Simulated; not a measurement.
The numbers below are computed, except where a source is named.
Species: Ca5+. Configuration: [Ne] 3s2 3p3.

Level of theory: scalar-relativistic Kohn-Sham, r2SCAN, spin-polarised, spherical densities, finite nucleus; open shells are filled with parallel spins first; meta-GGA in the generalised Kohn-Sham scheme; Fermi nuclear charge, rms radius 3.4776 fm (a radial shooting solver on a logarithmic mesh with Libxc functionals).

Energy parts (eV):
total: -18297.668
kinetic: 18427.821
electron-nucleus: -42277.525
Hartree: 6478.189
exchange-correlation: -926.153

Orbitals (lengths in bohr, moments of r in powers of bohr; r(max) is where P^2 peaks):
| orbital | occ. | eigenvalue (eV) | <1/r> | r(max) |
|---|---|---|---|---|
| 1s up | 1 | -4052.864 | 19.74 | 0.05029 |
| 1s down | 1 | -4051.292 | 19.74 | 0.05029 |
| 2s up | 1 | -502.3971 | 4.078 | 0.2988 |
| 2s down | 1 | -501.6136 | 4.074 | 0.2992 |
| 2p up | 3 | -421.2366 | 3.968 | 0.2459 |
| 2p down | 3 | -419.5663 | 3.963 | 0.2465 |
| 3s up | 1 | -121.0053 | 1.310 | 0.9549 |
| 3s down | 1 | -113.0772 | 1.294 | 0.9573 |
| 3p up | 3 | -99.3289 | 1.218 | 0.9836 |
| 3p down | 0 | -91.7746 | 1.203 | 0.9865 |

The highest occupied level is 3p up at -99.329 eV. For comparison, the ionisation energy in NIST's Atomic Spectra Database is 108.8 eV (semi-empirical). In exact Kohn-Sham theory the highest level is minus the ionisation energy, but local and semilocal functionals leave it too shallow, through self-interaction and a potential that decays too fast; potentials with the right tail come closer.

Run on one thread of a shared host, so times are rough (Arm Neoverse V2): 0.09 s of CPU time, 0.09 s wall, 13 iterations on 2189 mesh points.
